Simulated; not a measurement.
Reactions of `BB(N)[SiH3]`.

Program: an electronic-structure code. Geometries: PBE0-D4/def2-TZVP. ΔE: electronic, gas phase. CBS: MP2 limit from def2 TZ/QZ plus the TZ coupled-cluster correction, frozen cores. This one scheme is used for every species. Functionals use def2-TZVPP. B3LYP here is the variant with VWN-RPA as its local correlation; programs differ in this. For Ga, Ge outer-core shells are correlated without core-valence functions, which leaves a few kJ/mol of doubt a bond. Scalar relativity is left out up to krypton. One conformer a species, not always the lowest.

```json
{"reaction": "`BB(N)[SiH3]` + `[OH][GaH][SH]` → `[SiH3][O][GaH][SH]` + `BBN`", "ωB97M-V (kJ/mol)": "-112", "PBE-D4 (kJ/mol)": "-84", "B3LYP-D4 (kJ/mol)": "-112", "CCSD/CBS(def2) (kJ/mol)": "-116"}
{"reaction": "`BB(N)[SiH3]` + fluoromethane → `NB([SiH3])CF` + BH₃", "ωB97M-V (kJ/mol)": "-20", "PBE-D4 (kJ/mol)": "-4", "B3LYP-D4 (kJ/mol)": "-14", "CCSD/CBS(def2) (kJ/mol)": "-19"}
{"reaction": "`BB(N)[SiH3]` + `O[SiH](S)Cl` → `[SiH3]O[SiH](S)Cl` + `BBN`", "ωB97M-V (kJ/mol)": "-111", "PBE-D4 (kJ/mol)": "-82", "B3LYP-D4 (kJ/mol)": "-112", "CCSD/CBS(def2) (kJ/mol)": "-117"}
{"reaction": "`BB(N)[SiH3]` + `OC[SiH2]Cl` → `[SiH3]OC[SiH2]Cl` + `BBN`", "ωB97M-V (kJ/mol)": "-96", "PBE-D4 (kJ/mol)": "-67", "B3LYP-D4 (kJ/mol)": "-95", "CCSD/CBS(def2) (kJ/mol)": "-101"}
{"reaction": "`BB(N)[SiH3]` + `C[B](Cl)[GeH3]` → `BB(C)Cl` + `N[B]([SiH3])[GeH3]`", "ωB97M-V (kJ/mol)": "-10", "PBE-D4 (kJ/mol)": "-7", "B3LYP-D4 (kJ/mol)": "-11", "CCSD/CBS(def2) (kJ/mol)": "-13"}
{"reaction": "`BB(N)[SiH3]` + `C=NC=N` → `C=N/C=N/[SiH3]` + `BBN`", "ωB97M-V (kJ/mol)": "-50", "PBE-D4 (kJ/mol)": "-30", "B3LYP-D4 (kJ/mol)": "-48", "CCSD/CBS(def2) (kJ/mol)": "-50"}
{"reaction": "`BB(N)[SiH3]` + `NC(N)=O` → `NC(=O)N[SiH3]` + `BBN`", "ωB97M-V (kJ/mol)": "-63", "PBE-D4 (kJ/mol)": "-39", "B3LYP-D4 (kJ/mol)": "-59", "CCSD/CBS(def2) (kJ/mol)": "-66"}
{"reaction": "`BB(N)[SiH3]` + `[BH2][AlH][OH]` → `[BH2][AlH][O][SiH3]` + `BBN`", "ωB97M-V (kJ/mol)": "-117", "PBE-D4 (kJ/mol)": "-88", "B3LYP-D4 (kJ/mol)": "-116", "CCSD/CBS(def2) (kJ/mol)": "-122"}
```

Q: Give the CCSD(T)/CBS values in the same order. (Estimate.)

A: The calculation gave: -112, -18, -112, -96, -13, -47, -63, -116 kJ/mol.

Largest T1 diagnostic: 0.015, for `C=N/C=N/[SiH3]`.

Wall-clock times of runs on species here (4 to 12 atoms): PBE-D4/def2-TZVPP single point (20 runs), 0.65 to 3.7 s each on 2 to 4 threads; B3LYP-D4/def2-TZVPP single point (20 runs), 0.55 to 7.5 s each on 2 to 4 threads; PBE0-D4/def2-TZVP relaxation (20 runs), 2 s to 4.2 min each on 2 to 4 threads, plus one NVIDIA H100 GPU for one of the runs; CCSD(T)/def2-TZVPP single point (20 runs), 0.85 s to 4.9 min each on 2 to 4 threads, plus one NVIDIA H100 GPU for one of the runs. They ran on various AMD EPYC, Arm Neoverse and Intel Xeon processors (where recorded). Some hosts and some GPUs were shared, so the times are rough. The program was a development build.
